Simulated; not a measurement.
**Nudged elastic band run: AlClF$_{3}$H$_{3}$OTi**

input.yaml

```yaml
crystal:
  periodic: [false, false, false]
  atoms:
    - { symbol: Ti, position_ang: [-0.283228, 0.144652, 0.2907] }
    - { symbol: Cl, position_ang: [0.498466, 0.747887, 2.289126] }
    - { symbol: F, position_ang: [0.916154, -0.975744, -0.187303] }
    - { symbol: F, position_ang: [-0.20469, 1.636864, -0.539073] }
    - { symbol: F, position_ang: [-1.519595, -0.581195, -1.136352] }
    - { symbol: O, position_ang: [-1.940055, -0.44736, 1.122759] }
    - { symbol: Al, position_ang: [-3.024502, -1.098629, -0.282284] }
    - { symbol: H, position_ang: [-3.139281, -2.663552, -0.212483] }
    - { symbol: H, position_ang: [-4.214015, -0.115098, -0.572202] }
    - { symbol: H, position_ang: [-2.096055, -0.386026, 2.056012] }
basis:
  gaussian: { orbitals: def2-SVP }
hamiltonian:
  xc: hf
neb:
  order_check: false
  images: 7
  f_tol: 0.05
  max_iterations: 60
  final_atoms:
    - { symbol: Ti, position_ang: [-0.17055827, -0.09429745, -0.77187612] }
    - { symbol: Cl, position_ang: [-2.27050801, 0.27437433, 2.65210146] }
    - { symbol: F, position_ang: [1.05044844, -1.30172888, -1.03363373] }
    - { symbol: F, position_ang: [0.22610407, 0.85067685, 0.67136683] }
    - { symbol: F, position_ang: [-0.29022651, 0.95706768, -2.1493935] }
    - { symbol: O, position_ang: [-1.67806017, -0.80153292, -0.39158025] }
    - { symbol: Al, position_ang: [-3.14383091, -1.25346998, 0.45329721] }
    - { symbol: H, position_ang: [-3.13260632, -2.65486275, 1.15518706] }
    - { symbol: H, position_ang: [-4.42270107, -0.41443315, 0.11049539] }
    - { symbol: H, position_ang: [-1.17486224, 0.70000527, 2.13293566] }
  initial_path:
    images:
      - { positions_ang: [[-0.283228, 0.144652, 0.2907], [0.498466, 0.747887, 2.289126], [0.916154, -0.975744, -0.187303], [-0.20469, 1.636864, -0.539073], [-1.519595, -0.581195, -1.136352], [-1.940055, -0.44736, 1.122759], [-3.024502, -1.098629, -0.282284], [-3.139281, -2.663552, -0.212483], [-4.214015, -0.115098, -0.572202], [-2.096055, -0.386026, 2.056012]] }
      - { positions_ang: [[-0.20401624, 0.07930669, 0.23193695], [0.35210554, 0.56323404, 2.40935702], [1.13220842, -0.79747259, -0.25813486], [-0.32685809, 1.57815814, -0.5687571], [-1.365497, -0.82949402, -0.98450505], [-1.97924957, -0.32067438, 1.00563546], [-3.12890234, -1.03526999, -0.23193497], [-3.16862148, -2.58437355, -0.27463319], [-4.36212473, -0.12045255, -0.51541435], [-1.95584551, -0.27116279, 2.01535008]] }
      - { positions_ang: [[-0.12480448, 0.01396139, 0.1731739], [0.20574508, 0.37858107, 2.52958804], [1.34826284, -0.61920118, -0.32896672], [-0.44902618, 1.51945229, -0.5984412], [-1.21139901, -1.07779304, -0.83265811], [-2.01844415, -0.19398876, 0.88851193], [-3.23330267, -0.97191098, -0.18158593], [-3.19796196, -2.5051951, -0.33678337], [-4.51023446, -0.12580711, -0.45862669], [-1.81563601, -0.15629958, 1.97468816]] }
      - { positions_ang: [[-0.04559272, -0.05138392, 0.11441085], [0.05938462, 0.19392811, 2.64981907], [1.56431726, -0.44092977, -0.39979858], [-0.57119428, 1.46074643, -0.6281253], [-1.05730101, -1.32609206, -0.68081116], [-2.05763872, -0.06730315, 0.77138839], [-3.33770301, -0.90855197, -0.1312369], [-3.22730243, -2.42601664, -0.39893356], [-4.65834419, -0.13116166, -0.40183904], [-1.67542652, -0.04143637, 1.93402623]] }
      - { positions_ang: [[0.03361905, -0.11672922, 0.0556478], [-0.08697584, 0.00927515, 2.77005009], [1.78037168, -0.26265836, -0.47063044], [-0.69336237, 1.40204058, -0.6578094], [-0.90320301, -1.57439108, -0.52896421], [-2.0968333, 0.05938247, 0.65426486], [-3.44210335, -0.84519296, -0.08088787], [-3.25664291, -2.34683819, -0.46108375], [-4.80645392, -0.13651622, -0.34505139], [-1.53521703, 0.07342684, 1.89336431]] }
      - { positions_ang: [[-0.01742528, -0.11112128, -0.15123318], [-0.63285888, 0.07554994, 2.74056293], [1.59789087, -0.52242599, -0.61138126], [-0.46349576, 1.26419964, -0.32551534], [-0.74995889, -0.94152639, -0.93407154], [-1.99214001, -0.15584638, 0.39280358], [-3.36753524, -0.94726221, 0.0526584], [-3.22563376, -2.42384433, -0.05701604], [-4.71051571, -0.20599545, -0.23116469], [-1.44512833, 0.23007144, 1.95325715]] }
      - { positions_ang: [[-0.06846961, -0.10551333, -0.35811416], [-1.17874192, 0.14182474, 2.71107577], [1.41541006, -0.78219362, -0.75213209], [-0.23362915, 1.12635871, 0.00677872], [-0.59671476, -0.3086617, -1.33917886], [-1.88744673, -0.37107523, 0.1313423], [-3.29296713, -1.04933147, 0.18620467], [-3.19462462, -2.50085047, 0.34705166], [-4.6145775, -0.27547468, -0.117278], [-1.35503964, 0.38671605, 2.01314998]] }
      - { positions_ang: [[-0.11951394, -0.09990539, -0.56499514], [-1.72462497, 0.20809954, 2.68158862], [1.23292925, -1.04196125, -0.89288291], [-0.00376254, 0.98851778, 0.33907277], [-0.44347063, 0.32420299, -1.74428618], [-1.78275345, -0.58630408, -0.13011897], [-3.21839902, -1.15140073, 0.31975094], [-3.16361547, -2.57785661, 0.75111936], [-4.51863929, -0.34495391, -0.00339131], [-1.26495094, 0.54336066, 2.07304282]] }
      - { positions_ang: [[-0.17055827, -0.09429745, -0.77187612], [-2.27050801, 0.27437433, 2.65210146], [1.05044844, -1.30172888, -1.03363373], [0.22610407, 0.85067685, 0.67136683], [-0.29022651, 0.95706768, -2.1493935], [-1.67806017, -0.80153292, -0.39158025], [-3.14383091, -1.25346998, 0.45329721], [-3.13260632, -2.65486275, 1.15518706], [-4.42270107, -0.41443315, 0.11049539], [-1.17486224, 0.70000527, 2.13293566]] }
```

Command:

```bash
$ dft run input.yaml --threads 4 --pin off --max-ram 5120MiB --backend cpu --events-out ev --progress --plain --runs-dir out
```

Output, in part (warnings, iteration lines, the closing report on the highest movable image, with atoms numbered from 0):

```
NEB end point (image 0): max|allowed force component| = 2.814e-2 eV/Å (the criterion of neb.relax_end_points is 1.000e-2)
NEB end point (image 8): max|allowed force component| = 1.712e-2 eV/Å (the criterion of neb.relax_end_points is 1.000e-2)
NEB iter   1: max|band force component| = 9.196e1 eV/Å  barrier→ = 45.3856 eV  barrier← = 44.4996 eV  Δτ_max = 0.2000 Å  (381 SCF iters)
NEB iter   2: max|band force component| = 2.893e1 eV/Å  barrier→ = 13.3223 eV  barrier← = 12.4363 eV  Δτ_max = 0.2000 Å  (319 SCF iters)
NEB iter   3: max|band force component| = 1.539e1 eV/Å  barrier→ = 6.9464 eV  barrier← = 6.0604 eV  Δτ_max = 0.2000 Å  (304 SCF iters)
NEB iter   4: max|band force component| = 6.316e0 eV/Å  barrier→ = 3.2007 eV  barrier← = 2.3147 eV  Δτ_max = 0.1988 Å  (308 SCF iters)
NEB iter   5: max|band force component| = 2.809e0 eV/Å  barrier→ = 2.4511 eV  barrier← = 1.5652 eV  Δτ_max = 0.2000 Å  (287 SCF iters)
NEB iter   6: max|band force component| = 1.613e0 eV/Å  barrier→ = 2.3225 eV  barrier← = 1.4365 eV  Δτ_max = 0.2000 Å  (300 SCF iters)
NEB iter   7: max|band force component| = 1.803e0 eV/Å  barrier→ = 2.5856 eV  barrier← = 1.6996 eV  Δτ_max = 0.1000 Å  (302 SCF iters)
NEB iter   8: max|band force component| = 1.250e0 eV/Å  barrier→ = 2.6695 eV  barrier← = 1.7835 eV  Δτ_max = 0.1016 Å  (271 SCF iters)
NEB iter   9: max|band force component| = 1.391e0 eV/Å  barrier→ = 2.7330 eV  barrier← = 1.8470 eV  Δτ_max = 0.2000 Å  (265 SCF iters)
NEB iter  10: max|band force component| = 1.462e0 eV/Å  barrier→ = 2.7436 eV  barrier← = 1.8576 eV  Δτ_max = 0.2000 Å  (286 SCF iters)
NEB iter  11: max|band force component| = 1.944e0 eV/Å  barrier→ = 2.5666 eV  barrier← = 1.6806 eV  Δτ_max = 0.2000 Å  (274 SCF iters)
NEB iter  12: max|band force component| = 2.277e0 eV/Å  barrier→ = 2.3383 eV  barrier← = 1.4523 eV  Δτ_max = 0.1018 Å  (286 SCF iters)
NEB iter  13: max|band force component| = 1.956e0 eV/Å  barrier→ = 2.3610 eV  barrier← = 1.4750 eV  Δτ_max = 0.1001 Å  (260 SCF iters)
NEB iter  14: max|band force component| = 1.851e0 eV/Å  barrier→ = 2.3556 eV  barrier← = 1.4696 eV  Δτ_max = 0.1023 Å  (261 SCF iters)
NEB iter  15: max|band force component| = 1.432e0 eV/Å  barrier→ = 2.3065 eV  barrier← = 1.4205 eV  Δτ_max = 0.1011 Å  (277 SCF iters)
NEB iter  16: max|band force component| = 9.805e-1 eV/Å  barrier→ = 2.2498 eV  barrier← = 1.3638 eV  Δτ_max = 0.2000 Å  (278 SCF iters)
NEB iter  17: max|band force component| = 4.872e-1 eV/Å  barrier→ = 2.1991 eV  barrier← = 1.3131 eV  CI = image 3  Δτ_max = 0.1540 Å  (278 SCF iters)
NEB iter  18: max|band force component| = 5.238e-1 eV/Å  barrier→ = 2.2191 eV  barrier← = 1.3331 eV  CI = image 3  Δτ_max = 0.0779 Å  (261 SCF iters)
NEB iter  19: max|band force component| = 3.031e-1 eV/Å  barrier→ = 2.1917 eV  barrier← = 1.3058 eV  CI = image 3  Δτ_max = 0.1560 Å  (268 SCF iters)
NEB iter  20: max|band force component| = 2.088e-1 eV/Å  barrier→ = 2.1617 eV  barrier← = 1.2758 eV  CI = image 3  Δτ_max = 0.1558 Å  (261 SCF iters)
NEB iter  21: max|band force component| = 2.099e-1 eV/Å  barrier→ = 2.1429 eV  barrier← = 1.2569 eV  CI = image 3  Δτ_max = 0.0778 Å  (273 SCF iters)
NEB iter  22: max|band force component| = 4.085e-1 eV/Å  barrier→ = 2.1354 eV  barrier← = 1.2494 eV  CI = image 3  Δτ_max = 0.0389 Å  (277 SCF iters)
NEB iter  23: max|band force component| = 1.514e-1 eV/Å  barrier→ = 2.1325 eV  barrier← = 1.2465 eV  CI = image 3  Δτ_max = 0.0782 Å  (278 SCF iters)
NEB iter  24: max|band force component| = 1.563e-1 eV/Å  barrier→ = 2.1298 eV  barrier← = 1.2438 eV  CI = image 3  Δτ_max = 0.0388 Å  (268 SCF iters)
NEB iter  25: max|band force component| = 7.997e-2 eV/Å  barrier→ = 2.1289 eV  barrier← = 1.2429 eV  CI = image 3  Δτ_max = 0.0388 Å  (269 SCF iters)
NEB iter  26: max|band force component| = 4.700e-2 eV/Å  barrier→ = 2.1285 eV  barrier← = 1.2425 eV  CI = image 3  Δτ_max = 0.0387 Å  (609 SCF iters)
NEB iter  27: max|band force component| = 1.092e-1 eV/Å  barrier→ = 2.1291 eV  barrier← = 1.2431 eV  CI = image 3  Δτ_max = 0.0194 Å  (41 SCF iters)
NEB iter  28: max|band force component| = 6.649e-2 eV/Å  barrier→ = 2.1281 eV  barrier← = 1.2421 eV  CI = image 3  Δτ_max = 0.0195 Å  (273 SCF iters)
NEB iter  29: max|band force component| = 1.322e-1 eV/Å  barrier→ = 2.1275 eV  barrier← = 1.2415 eV  CI = image 3  Δτ_max = 0.0097 Å  (271 SCF iters)
NEB iter  30: max|band force component| = 3.075e-2 eV/Å  barrier→ = 2.1273 eV  barrier← = 1.2413 eV  CI = image 3  Δτ_max = 0.0194 Å  (276 SCF iters)
NEB iter  31: max|band force component| = 3.075e-2 eV/Å  barrier→ = 2.1270 eV  barrier← = 1.2410 eV  CI = image 3  Δτ_max = 0.0000 Å  (452 SCF iters)
Total energy: -52365.28855645 eV, -1924.3888599822 hartree
Atom 0 at    -0.219404    -0.048795    -0.137018 Å, force     0.003650    -0.002645    -0.005834 eV/Å
Atom 1 at    -0.459257     0.822016     2.432377 Å, force    -0.000105     0.002797     0.003572 eV/Å
Atom 2 at     1.106197    -1.041001     0.323785 Å, force    -0.000353    -0.001207     0.000077 eV/Å
Atom 3 at     0.187527     1.558663    -0.592579 Å, force    -0.001078    -0.000462    -0.000077 eV/Å
Atom 4 at    -0.627851    -0.712096    -1.683183 Å, force     0.005141     0.001514     0.008577 eV/Å
Atom 5 at    -1.912889    -0.400694     0.589504 Å, force     0.001718     0.002428    -0.004090 eV/Å
Atom 6 at    -3.438398    -1.156819     0.174812 Å, force     0.000288     0.004188     0.005822 eV/Å
Atom 7 at    -3.368023    -2.583749    -0.456920 Å, force    -0.000870     0.000517    -0.003744 eV/Å
Atom 8 at    -4.719897    -0.332670     0.527969 Å, force     0.000679    -0.002247     0.007415 eV/Å
Atom 9 at    -1.554806     0.156945     1.650153 Å, force    -0.009069    -0.004884    -0.011717 eV/Å
Dipole moment:    -0.820507    -0.339414    -0.062507 e Å
```

The forces met the threshold. The band force fell under the threshold earlier too, but the program's further tests of the path sent the band on. A vibrational analysis at the climbing image gives one clearly imaginary mode, 1379i cm⁻¹, and a faint second one (36i cm⁻¹) that may be numerical noise or a soft torsion: probably a first-order saddle point. The orbitals stay closed-shell, which can raise the energy where a bond breaks towards radicals; this wasn't checked here.

Final band (atoms are numbered from 1 in the order of the input):

```tsv
image	path coordinate (Å)	energy (kJ/mol)	Ti1–Cl2 (Å)	F5–Al7 (Å)	O6–H10 (Å)
0	0.00	0.0	2.23	1.81	0.95
1	0.94	30.6	2.25	1.95	0.95
2	1.89	112.0	2.35	2.84	0.95
3	2.84	205.2	2.72	3.40	1.25
4	4.01	128.9	3.50	3.84	2.32
5	5.19	112.8	3.72	4.25	3.16
6	6.36	101.0	3.87	4.47	3.34
7	7.54	89.7	3.96	4.51	3.10
8	8.71	85.5	4.03	4.45	2.98
```

Run time: 5.7 min on 4 threads of Arm Neoverse V2, with other jobs on the host, peak memory 0.43 GiB.
